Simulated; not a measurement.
Values are calculated unless marked as measured or tabulated.
Bh II, configuration [Rn] 5f14 6d4 7s2. Level of theory: Dirac Kohn-Sham, LDA (Slater exchange, Perdew-Wang correlation), spin-unpolarised, spherical densities, finite nucleus; open shells are shared between the two j in proportion to 2j + 1; Fermi nuclear charge, rms radius 5.97 fm (estimated from 0.836 A^(1/3) + 0.57 fm) (a radial shooting solver on a logarithmic mesh with Libxc functionals).

Spin-orbit splittings of the eigenvalues, e(l+1/2) - e(l-1/2), with zeta = 2 splitting/(2l+1) and mean radii in bohr:

shell  occ.  splitting (eV)  zeta (eV)  <r> j=l-1/2  <r> j=l+1/2
2p        6            8381       5588      0.03456      0.04706
3p        6            2005       1337       0.1075       0.1298
3d       10           362.2      144.9       0.1109       0.1171
4p        6           560.6      373.8       0.2447       0.2862
4d       10           94.83      37.93       0.2782       0.2895
4f       14           27.34      7.812       0.2696       0.2750
5p        6           155.0      103.3       0.5075       0.5920
5d       10               ?          ?       0.6344       0.6614
5f       14           4.099      1.171       0.8213       0.8435
6p        6           27.94      18.63        1.145        1.397
6d        4           1.880     0.7520        1.967        2.112

Estimate the 5d splitting.

Answer. 22.44 eV (zeta = 8.976 eV).

Cost: the calculation behind this took 0.22 s (wall time) on one thread (processor not recorded).
